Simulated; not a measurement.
`BB(C)C` + H₂ → `CBC` + BH₃  (hydrogenolysis of a B–B bond)

Program: an electronic-structure code. Geometries: PBE0-D4/def2-TZVP. ΔE: electronic, gas phase. CCSD(T)/CBS is the MP2 limit (def2-TZVPP, def2-QZVPP) plus CCSD(T) − MP2 in def2-TZVPP, frozen cores. This one scheme is used for every species. Functionals use def2-TZVPP. B3LYP here is the variant with VWN-RPA as its local correlation; programs differ in this. HSE06 is defined as in plane-wave codes.

| level | ΔE (kJ/mol) | difference from CCSD(T)/CBS |
| --- | --- | --- |
| PBE-D4 | -10.1 | 16.8 |
| BLYP-D4 | -17.5 | 9.4 |
| B3LYP-D4 | -24.6 | 2.3 |
| ωB97X-V | -27.4 | -0.5 |
| PBE | -14.5 | 12.4 |
| revPBE | -18.0 | 8.9 |
| r2SCAN0 | -24.7 | 2.2 |
| HSE06 | -22.9 | 4.0 |
| CAM-B3LYP | -33.7 | -6.8 |
| RPA@PBE/def2-TZVPP | -34.8 | -7.9 |
| HF/def2-TZVPP | -58.0 | -31.1 |
| SCS-MP2/def2-TZVPP | -36.5 | -9.6 |
| HF/def2-QZVPP | -58.0 | -31.1 |
| MP2/def2-QZVPP | -28.6 | -1.7 |
| MP2/CBS(def2) | -27.3 | -0.4 |
| CCSD/CBS(def2) | -31.5 | -4.6 |
| CCSD(T)/CBS | -26.9 | 0 |

Largest T1 diagnostic among the species: 0.011.

From PBE to PBE0 (25 % exact exchange), in def2-TZVPP and without D4, ΔE moves by −8.5 kJ/mol. The D4 term adds +7.1 kJ/mol with B3LYP and +3.9 kJ/mol with PBE0; it sums over pairs of atoms, weighted by their polarisabilities, and B3LYP, whose exchange is more repulsive, gets the larger term. In def2-TZVPP, CCSD(T) changes the Hartree–Fock value by +28.3 kJ/mol (the triples alone add +4.6 kJ/mol) and MP2 changes it by +27.8 kJ/mol.

CCSD(T)/CBS has its own doubt, a few kJ/mol and more with outer-core shells, so smaller differences from it don't rank the levels.

Wall times of runs on species here (2 to 12 atoms): BLYP-D4/def2-TZVPP single point (4 runs), 0.1 to 2.3 s each; CCSD(T)/def2-QZVPP single point (2 runs), 0.15 to 4.6 s each; PBE0-D4/def2-TZVP relaxation (4 runs), 0.15 to 31 s each; PBE0-D4/def2-TZVP vibrational analysis (4 runs), 0.15 s to 2.4 min each. They ran on 2 threads of Arm Neoverse V2 (where recorded). Some hosts were shared, so the times are rough. The program was a development build.
